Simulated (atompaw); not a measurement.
PBE PAW (atompaw) dataset for C (Z = 6), scalar-relativistic all-electron reference.

```
Element                 : carbon (C)
Generator               : atompaw 4.2.0.5
Type                    : PAW
Functional              : PBE
Relativity              : scalar-relativistic
Frozen core             : [He]
Valence charge          : 4
Reference configuration : 2s2 2p1.5 (charge +0.5)
Partial waves           : 2s (bound): rc 1.35 bohr; 2s channel at 3.95 Ry: rc 3.00 bohr; 2p (bound): rc 3.00 bohr; 2p channel at 0.5 Ry: rc 3.00 bohr
Local potential         : troulliermartins scheme with l = 2 at 0 Ry, radius 2.25 bohr
Core correction         : smooth core density matched at 1.50 bohr
Augmentation charge     : gaussian compensation charge, radius 2.65 bohr; PAW radius 3.00 bohr; waves and projectors: custom rrkj gramschmidtortho
```

All-electron outer shells of the reference configuration (PBE, scalar-relativistic, ld1.x):

```
shell  level (eV)  outermost node (bohr)  outermost maximum (bohr)
   2s      -19.38                   0.38                      1.20
   2p      -10.72                      –                      1.16
```

Task: Does the generator finish with these settings?

Result: Yes, a potential is produced.

Task: Estimate the cutoffs (Ry, on a coarse ladder) from which the occupation-weighted sum of valence levels, in a spherical-Bessel basis at the reference potential, stays within 10 and 1 mRy of its value at 400 Ry.

Result: 8 Ry and 12 Ry.

Task: What does a ghost test show?

Result: No extra level below or beside the all-electron valence levels (s, p, d, f tested).

Task: Is the overlap operator S = 1 + Σ q|β⟩⟨β| positive definite (Bessel basis up to 400 Ry)?

Result: Yes: its lowest eigenvalue is 0.74 (s channel).

Task: Which valence shell sets the plane-wave cutoff?

Result: 2s: its level needs 10 Ry to come within 1 mRy, against 8 Ry for 2p.

Cost: the atompaw run behind this took 0.79 s of wall time on one thread (processor not recorded).
